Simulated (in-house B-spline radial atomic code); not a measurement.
Whole-atom quantities along the 40-electron series, configuration [Kr] 4d4. Breit and QED terms are first order and not part of the total energy; the density at the nucleus is averaged over the nuclear charge. Computed with an all-electron radial atomic-structure program (B-spline basis): Dirac-Hartree-Fock, average of the configuration, finite nuclei.

```tsv
ion	Z	E/Z² (Eh)	Σ<r²> (bohr²)	n(0)/Z³ (bohr⁻³)	Lamb diamagnetic shielding (ppm)	repulsion over attraction	Breit energy (eV)	self-energy (eV)	vacuum polarisation (eV)	Dirac less non-relativistic energy (Eh)
W34+	74	-2.8332	3.2398	3.2292	8784.02	0.097002	453.82	381.65	-68.755	-870.59
Re35+	75	-2.8469	3.1129	3.3608	8951.88	0.095671	475.2	401.94	-73.461	-925.12
Os36+	76	-2.8606	2.9931	3.4903	9121.68	0.094364	497.3	423.12	-78.449	-982.37
Ir37+	77	?	?	?	?	?	?	?	?	?
Pt38+	78	-2.8879	2.7728	3.7883	9467.66	0.091815	543.77	468.34	-89.396	-1105.65
Au39+	79	-2.9015	2.6713	3.9491	9643.95	0.090573	568.18	492.46	-95.386	-1171.88
Hg40+	80	-2.9151	2.5751	4.1133	9822.54	0.089351	593.38	517.65	-101.74	-1241.33
Tl41+	81	?	?	?	?	?	?	?	?	?
Pb42+	82	-2.9422	2.397	4.4756	10187.1	0.086965	646.29	571.41	-115.67	-1390.5
Bi43+	83	?	?	?	?	?	?	?	?	?
Po44+	84	-2.9694	2.236	4.8695	10562.1	0.084652	702.68	630.01	-131.39	-1554.23
At45+	85	-2.9831	2.1612	5.1064	10754	0.08352	732.25	661.24	-140.04	-1642.07
Rn46+	86	-2.9967	2.0898	5.2776	10948.3	0.082408	762.71	693.82	-149.07	-1733.62
Fr47+	87	-3.0104	2.0218	5.5264	11146.2	0.081309	794.18	727.85	-158.81	-1829.8
Ra48+	88	-3.0242	1.9568	5.7788	11347.2	0.080225	826.63	763.39	-169.15	-1930.39
Ac49+	89	-3.038	1.8947	6.0888	11552	0.079153	860.14	800.53	-180.25	-2035.89
Th50+	90	-3.0519	1.8353	6.3212	11759.5	0.0781	894.64	839.3	-191.83	-2145.67
Pa51+	91	-3.0659	1.7785	6.6907	11971.9	0.077053	930.3	879.85	-204.47	-2261.24
U52+	92	-3.0799	1.724	6.922	12186.6	0.076029	966.97	922.2	-217.48	-2381.09
Np53+	93	-3.0942	1.6719	7.3579	12407.2	0.075005	1004.92	966.57	-231.89	-2507.62
Pu54+	94	-3.1084	1.6219	7.6209	12630.1	0.074005	1043.91	1012.95	-246.64	-2638.58
Am55+	95	-3.1229	1.5739	8.0103	12858.5	0.073009	1084.2	1061.49	-262.69	-2776.19
Cm56+	96	-3.1375	1.5278	8.5146	13092.6	0.072019	1125.82	1112.27	-280.12	-2920.68
Bk57+	97	-3.1522	1.4836	8.9726	13330.9	0.071043	1168.69	1165.33	-298.45	-3071.15
```

(1) Fill in the row of Ir37+.

(2) Fill in the row of Tl41+.

(3) Fill in the row of Bi43+.

(4) With what power of Z does the column «vacuum polarisation (eV)» change over this range?

Results:

(1) E/Z² (Eh): -2.8743; Σ<r²> (bohr²): 2.8799; n(0)/Z³ (bohr⁻³): 3.6395; Lamb diamagnetic shielding (ppm): 9293.62; repulsion over attraction: 0.093078; Breit energy (eV): 520.16; self-energy (eV): 445.25; vacuum polarisation (eV): -83.763; Dirac less non-relativistic energy (Eh): -1042.53.

(2) E/Z² (Eh): -2.9287; Σ<r²> (bohr²): 2.4838; n(0)/Z³ (bohr⁻³): 4.2919; Lamb diamagnetic shielding (ppm): 10003.6; repulsion over attraction: 0.088148; Breit energy (eV): 619.42; self-energy (eV): 543.95; vacuum polarisation (eV): -108.5; Dirac less non-relativistic energy (Eh): -1314.17.

(3) E/Z² (Eh): -2.9558; Σ<r²> (bohr²): 2.3145; n(0)/Z³ (bohr⁻³): 4.6714; Lamb diamagnetic shielding (ppm): 10373.3; repulsion over attraction: 0.085799; Breit energy (eV): 674.04; self-energy (eV): 600.08; vacuum polarisation (eV): -123.3; Dirac less non-relativistic energy (Eh): -1470.49.

(4) A fit of the logarithm of its size against log Z from Z = 74 to 97 has slope 5.41.

Run times: 48 timed runs behind this took 0.04 to 1.1 s of wall time each (median 0.28 s), on one thread (processor not recorded).
